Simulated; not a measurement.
The numbers below are computed, except where a source is named.
K IV, configuration [Ne] 3s2 3p4 (the NIST ground configuration). Level of theory: scalar-relativistic Kohn-Sham, PBE, spin-polarised, spherical densities, finite nucleus; open shells are filled with parallel spins first; Fermi nuclear charge, rms radius 3.4349 fm (a radial shooting solver on a logarithmic mesh with Libxc functionals).

Local quantities along the radius. ELF = 1/(1 + alpha^2) is the electron localisation function; alpha = (tau - tau_W)/tau_unif compares the Pauli kinetic energy density with that of the uniform gas (summed over spins); r v_xc is r times the local exchange-correlation potential of spin up (hartree bohr); -r V(r) is the screened charge that the Kohn-Sham potential of spin up presents (atomic units); 4 pi r^2 rho is in e/bohr. tau is taken from the large components.

r (bohr)    ELF    alpha   r v_xc  -r V(r)  4 pi r^2 rho
0.00424   1.000  0.01290  -0.1023    18.79        0.9230
0.004781  1.000  0.01319  -0.1102    18.76         1.147
0.005348  1.000  0.01351  -0.1183    18.73         1.401
0.006029  1.000  0.01394  -0.1281    18.68         1.732
0.006798  1.000  0.01445  -0.1388    18.64         2.133
0.007604  1.000  0.01502  -0.1499    18.59         2.582
0.008573  1.000  0.01576  -0.1629    18.54         3.157
0.009666  1.000  0.01664  -0.1772    18.47         3.841
0.0109    1.000  0.01771  -0.1928    18.40         4.648
0.01219   1.000  0.01892  -0.2086    18.32         5.525
0.01374   1.000  0.02050  -0.2269    18.23         6.607
0.0155    1.000  0.02244  -0.2466    18.13         7.841
0.01733   0.999  0.02470  -0.2661    18.02         9.130
0.01954   0.999  0.02772  -0.2883    17.90         10.65
0.02204   0.999  0.03159  -0.3117    17.76         12.30
0.02484   0.999  0.03661  -0.3359    17.60         14.03
0.02779   0.998  0.04274  -0.3591    17.44         15.68
0.03133   0.997  0.05150  -0.3841    17.25         17.41
0.03533   0.996  0.06352  -0.4090    17.03         19.02
0.03951   0.994  0.07908  -0.4314    16.82         20.33
0.04455   0.990   0.1027  -0.4540    16.57         21.41
0.05023   0.981   0.1375  -0.4744    16.29         22.07
0.05664   0.965   0.1899  -0.4918    15.99         22.24
0.06335   0.935   0.2636  -0.5048    15.69         21.91
0.07142   0.872   0.3839  -0.5150    15.34         21.09
0.08053   0.756   0.5678  -0.5216    14.97         19.89
0.09007   0.601   0.8147  -0.5249    14.60         18.58
0.1016    0.427    1.157  -0.5260    14.17         17.22
0.1145    0.304    1.514  -0.5251    13.72         16.18
0.1291    0.250    1.733  -0.5267    13.23         15.72
0.1444    0.258    1.696  -0.5439    12.77         15.96
0.1628    0.329    1.428  -0.5916    12.27         16.95
0.1836    0.459    1.086  -0.6588    11.77         18.52
0.2053    0.600   0.8168  -0.7224    11.28         20.22
0.2315    0.725   0.6164  -0.7831    10.74         21.83
0.261     0.804   0.4941  -0.8310    10.19         22.73
0.2943    0.845   0.4283  -0.8620    9.630         22.52
0.3292    0.858   0.4068  -0.8728    9.116         21.16
0.3712    0.845   0.4284  -0.8620    8.575         18.57
0.4185    0.786   0.5224  -0.8281    8.049         15.20
0.4681    0.644   0.7434  -0.7806    7.573         11.87
0.5278    0.380    1.278  -0.7262    7.085         8.707
0.595     0.170    2.211  -0.6667    6.606         6.422
0.6709    0.110    2.851  -0.5891    6.116         5.219
0.7504    0.157    2.315  -0.6700    5.813         4.970
0.8461    0.370    1.304  -0.8175    5.555         5.280
0.954     0.670   0.7012  -0.9028    5.251         5.709
1.067     0.823   0.4642  -0.9609    4.976         5.850
1.203     0.876   0.3755  -0.9879    4.693         5.513
1.356     0.882   0.3663  -0.9718    4.428         4.687
1.529     0.858   0.4075  -0.9113    4.184         3.570
1.711     0.804   0.4935  -0.8175    3.974         2.495
1.929     0.696   0.6615  -0.6966    3.774         1.514
2.175     0.516   0.9685  -0.5965    3.631        0.8098
2.432     0.308    1.499  -0.5428    3.557        0.4003
2.743     0.126    2.630  -0.4962    3.501        0.1632
3.092     0.037    5.136  -0.4167    3.418       0.05635
3.486     0.008    11.32  -0.3087    3.309       0.01614
3.9       0.001    26.71  -0.2102    3.210      0.004168
4.397     0.000    77.31  -0.1264    3.126     0.0007825

On this mesh the ELF has minima near r = 0.13, 0.67 bohr, which separate the shells, and maxima near 0.33 (0.86), 1.4 (0.88).

Timing: the calculation behind this needed 0.11 s (wall time) on one thread of Arm Neoverse V2. The host was shared with other jobs, which can slow a run.
